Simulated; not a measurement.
C₂H₇ClSi⁺, that is SiHMe2Cl with one electron fewer. The state is a doublet with charge 1. Geometry r2SCAN-D4/def2-SVP, that of the neutral singlet; atoms count from 1.

```xyz
11

Si   -0.604    0.034    0.328
H    -1.096   -0.497    1.633
C    -0.116   -1.364   -0.810
H    -0.966   -2.036   -1.000
H     0.699   -1.958   -0.364
H     0.234   -0.973   -1.779
C     0.793    1.245    0.593
H     0.478    2.080    1.238
H     1.132    1.664   -0.368
H     1.651    0.745    1.073
Cl   -2.205    1.060   -0.544
```

(1) Estimate the Mulliken populations from the PBE0/def2-TZVP orbitals of the program.

(2) Where does the spin sit?

(3) And the Mayer bond orders between bonded heavy atoms (over 0.3)?

Answers

(1) 
```tsv
atom	charge (e)	spin (α − β)
Si1	0.39	0.04
H2	0.08	-0.01
C3	-0.42	0.24
H4	0.22	0.01
H5	0.21	0.01
H6	0.20	-0.01
C7	-0.42	0.24
H8	0.22	0.01
H9	0.20	-0.01
H10	0.21	0.01
Cl11	0.10	0.45
```
Mulliken values and Mayer orders depend strongly on the basis.

(2) Summed by element: Si 0.04, H 0.02, C 0.49, Cl 0.45, of 1 unpaired in all. Largest on single atoms: Cl11 0.45, C3 0.24, C7 0.24.

(3) Si1–C3 0.90 (1.87 Å); Si1–C7 0.90 (1.87 Å); Si1–Cl11 1.15 (2.09 Å).
